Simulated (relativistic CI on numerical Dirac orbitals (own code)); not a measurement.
**Fm I: what numerical and physical settings do to a radial Dirac CI calculation**

Reference input:

```
atom Fm  Z=100  charge=0  electrons=100
nucleus A=257  rms_radius_fm=5.8852
hamiltonian dirac-coulomb  breit=on  qed=on  c_scale=1
orbitals kli  potential=per-configuration
slater_scale 1
correlation none
mixing on
grid step=0.0125 r_max=393.8
scf mixing=0.4 start=green max_iterations=150 tolerance=2e-08 node_fill=0.05
configurations
  [Rn] 5f12 7s2
  [Rn] 5f12 7s 7p
  [Rn] 5f12 7p2
  [Rn] 5f13 7s
  [Rn] 5f12 7s 8s
end
```

Computed lowest total energy -34775.79957 Ha, first excitation 4046.5 cm⁻¹, 92 SCF steps. Runs with settings changed; * marks those that are bad on purpose (the QED terms keep the true α when c is scaled):

```csv
Changed,Outcome,Lowest level,ΔE (Ha),First excitation (cm⁻¹),SCF steps,Message
speed of light × 2,converged,5f13.7s 3F°_4,2820,189.3,62,
Slater scale 0.6,converged,5f12.7s2 3H_6,0.0253,2221.0,92,
start potential thomas-fermi,converged,5f12.7s2 3H_6,3e-08,4046.5,96,
speed of light × 1.25,converged,5f12.7s2 3H_6,1530,4553.2,73,
SCF mixing 0.001 *,not converged,,,,91,SCF of 1s2 2s2 2p6 3s2 3p6 3d10 4s2 4p6 4d10 4f14 5s2 5p6 5d10 5f12 6s2 6p6 7s2 did not converge
charge -1 *,refused,,,,0,"configuration [Rn] 5f12 7s2 has 100 electrons, the ion has 101"
```

With so few configurations and no correlation, terms lie too far apart (by 10 to 50 % near neutrality), their order can be wrong, and levels of other configurations are missing.
